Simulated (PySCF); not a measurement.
Spectrum to structure. The calculation used TDDFT wB97X-D/def2-SVPD, vertical, gas phase, core orbitals frozen in the response (PySCF). Geometries: PBE0-D3(BJ)/def2-SVP, one conformer each.

```json
{"state": "S1", "λ (nm)": "205.5", "f": "0.0020"}
{"state": "S2", "λ (nm)": "174.3", "f": "0.0083"}
{"state": "S3", "λ (nm)": "163.8", "f": "0.016"}
{"state": "S4", "λ (nm)": "156.6", "f": "0.0002"}
{"state": "S5", "λ (nm)": "153.7", "f": "0.011"}
{"state": "S6", "λ (nm)": "148.0", "f": "0.033"}
{"state": "S7", "λ (nm)": "147.2", "f": "0.0075"}
{"state": "S8", "λ (nm)": "143.7", "f": "0.042"}
{"state": "S9", "λ (nm)": "141.1", "f": "0.069"}
{"state": "S10", "λ (nm)": "139.8", "f": "0.022"}
```

Question: Which candidate is it? All have the formula C6H9FO2.
A. `O1[C@](COCC1)(C=C)F`
B. `C[C@@H]1O[C@@H](F)C12COC2`
C. `C=C(O[C@H](C)F)C(C)=O`
D. `C[C@@H]1O[C@H](F)C12COC2`
E. `CO[C@H]1C[C@H](C(=O)F)C1`

Answer: E. Its S1 lies at 6.03 eV; the nearest of the others has S1 at 6.72 eV. S1 is HOMO-1→LUMO (78%), HOMO-2→LUMO (14%). Löwdin shares by element: HOMO oxygen 52% or more, carbon 29% or more (atoms not listed hold the other 19%); LUMO carbon 44% or more, oxygen 30% or more, fluorine 9% (atoms not listed hold the other 17%). At the same level the other candidates give, for their lowest levels:
- `C=C(O[C@H](C)F)C(C)=O`: 310 nm (f 0.000); 230 nm (f 0.150); 167 nm (f 0.039); 163 nm (f 0.002); 160 nm (f 0.012); T1 3.40 eV; HOMO -9.29, LUMO 0.17 eV
- `C[C@@H]1O[C@H](F)C12COC2`: 173 nm (f 0.001); 158 nm (f 0.034); 152 nm (f 0.001); 150 nm (f 0.001); 146 nm (f 0.007); T1 6.89 eV; HOMO -9.57, LUMO 2.16 eV
- `C=C[C@@]1(F)COCCO1`: 184 nm (f 0.035); 165 nm (f 0.312); 162 nm (f 0.024); 155 nm (f 0.025); 155 nm (f 0.034); T1 4.48 eV; HOMO -9.34, LUMO 1.48 eV
- `C[C@@H]1O[C@@H](F)C12COC2`: 173 nm (f 0.001); 158 nm (f 0.035); 151 nm (f 0.006); 149 nm (f 0.012); 146 nm (f 0.004); T1 6.89 eV; HOMO -9.57, LUMO 2.13 eV

The values belong to the conformer `[CH3:1][O:2][C@H:3]1[CH2:4][C@H:5]([C:6](=[O:7])[F:8])[CH2:9]1`: C1–O2–C3–C4 -179°, C4–C5–C6–O7 -104°.
Triplets come from the Tamm–Dancoff approximation.

Without π bonds the low states are Rydberg-like; a valence basis with one diffuse set may place them up to an eV too high.

Cost: 5 timed runs behind this (TDDFT wB97X-D/def2-SVPD; inputs of 18 atoms) took 2.8 to 18 min of wall time each (median 9.8 min), on one thread of various Arm Neoverse and Intel Xeon processors. The hosts were shared with other jobs.
